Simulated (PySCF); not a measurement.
Dipole moment of molecules with a metal or metalloid centre, at PBE and at B3LYP.

Values in D, from PySCF. Where two bases are given, the first is that of PBE. B3LYP is a level with its own limits.

```json
[
 {"system": "C[SiH](C)[NH][Al]([OH])[OH] singlet", "basis": "def2-SVP", "PBE": "0.80", "B3LYP": "0.78", "PBE − B3LYP": "0.03"},
 {"system": "Al(Me)(OMe)2 singlet", "basis": "def2-TZVP", "PBE": "0.68", "B3LYP": "0.79", "PBE − B3LYP": "-0.11"},
 {"system": "Cl[SiH](Cl)C[CH2][GeH3] singlet", "basis": "def2-TZVP", "PBE": "1.87", "B3LYP": "1.91", "PBE − B3LYP": "-0.04"},
 {"system": "Cd(I)(SiMe3) singlet", "basis": "def2-TZVP", "PBE": "4.71", "B3LYP": "4.85", "PBE − B3LYP": "-0.14"},
 {"system": "Sn(H)2(Et)(Vi) singlet", "basis": "def2-TZVP", "PBE": "1.00", "B3LYP": "0.98", "PBE − B3LYP": "0.01"},
 {"system": "In(Cl)(OH)2(NH3) singlet", "basis": "def2-TZVP", "PBE": "3.64", "B3LYP": "3.56", "PBE − B3LYP": "0.08"},
 {"system": "B(F)(OH)2 singlet", "basis": "def2-TZVP", "PBE": "1.32", "B3LYP": "1.38", "PBE − B3LYP": "-0.06"},
 {"system": "Si(Me)2(OMe)(OSiH3) singlet", "basis": "def2-SVP", "PBE": "1.53", "B3LYP": "1.55", "PBE − B3LYP": "-0.02"},
 {"system": "Si(Cl)2(H)(tBu) singlet", "basis": "def2-SVP", "PBE": "1.61", "B3LYP": "1.63", "PBE − B3LYP": "-0.01"},
 {"system": "C[Si](O)(O)O[Si](C)(O)O singlet", "basis": "def2-SVP", "PBE": "1.41", "B3LYP": "1.39", "PBE − B3LYP": "0.02"},
 {"system": "Si(H)3(NHtBu) singlet", "basis": "def2-SVP", "PBE": "1.18", "B3LYP": "1.12", "PBE − B3LYP": "0.05"},
 {"system": "F[SiH](F)S[SiH](F)F singlet", "basis": "def2-TZVP", "PBE": "2.05", "B3LYP": "2.25", "PBE − B3LYP": "-0.20"},
 {"system": "Zn(H)(SiH3) singlet", "basis": "def2-TZVP", "PBE": "0.27", "B3LYP": "0.30", "PBE − B3LYP": "-0.03"},
 {"system": "CB(C)[O][Al]([OH])[OH] singlet", "basis": "def2-TZVP", "PBE": "1.52", "B3LYP": "1.52", "PBE − B3LYP": "0.00"},
 {"system": "Si(Me)(Vi)(OEt)(NH2) singlet", "basis": "def2-SVP", "PBE": "1.60", "B3LYP": "1.73", "PBE − B3LYP": "-0.13"},
 {"system": "Si(F)(Cl)2(Br) singlet", "basis": "def2-TZVP", "PBE": "0.67", "B3LYP": "0.72", "PBE − B3LYP": "-0.05"},
 {"system": "[OH][Al]([OH])[SiH2][Si](O)(O)O singlet", "basis": "def2-TZVP", "PBE": "1.85", "B3LYP": "1.69", "PBE − B3LYP": "0.16"},
 {"system": "B(Cl)(GeH3)(H) singlet", "basis": "def2-TZVP", "PBE": "0.30", "B3LYP": "0.39", "PBE − B3LYP": "-0.09"},
 {"system": "B(OH)(OMe)(OtBu) singlet", "basis": "def2-SVP", "PBE": "0.19", "B3LYP": "0.23", "PBE − B3LYP": "-0.04"},
 {"system": "In(H)3 singlet", "basis": "def2-TZVP", "PBE": "0.00", "B3LYP": "0.00", "PBE − B3LYP": "0.00"},
 {"system": "Si(CCH)(Cl)2(H) singlet", "basis": "def2-TZVP", "PBE": "1.81", "B3LYP": "1.90", "PBE − B3LYP": "-0.09"},
 {"system": "Si(OH)3(SH) singlet", "basis": "def2-TZVP", "PBE": "0.83", "B3LYP": "0.79", "PBE − B3LYP": "0.03"},
 {"system": "CB(C)C#C[SiH3] singlet", "basis": "def2-TZVP", "PBE": "0.11", "B3LYP": "0.07", "PBE − B3LYP": "0.04"},
 {"system": "disiloxane singlet", "basis": "def2-TZVP", "PBE": "0.01", "B3LYP": "0.01", "PBE − B3LYP": "0.00"}
]
```

The mean difference from B3LYP is -0.02 D (median -0.02) and the mean absolute one 0.06 D (median 0.04); PBE lies above in 8 and below in 16 of 24 cases. It is closest for In(H)3 singlet (0.00), disiloxane singlet (0.00), CB(C)[O][Al]([OH])[OH] singlet (0.00) and furthest off for F[SiH](F)S[SiH](F)F singlet (-0.20), [OH][Al]([OH])[SiH2][Si](O)(O)O singlet (0.16), Cd(I)(SiMe3) singlet (-0.14).
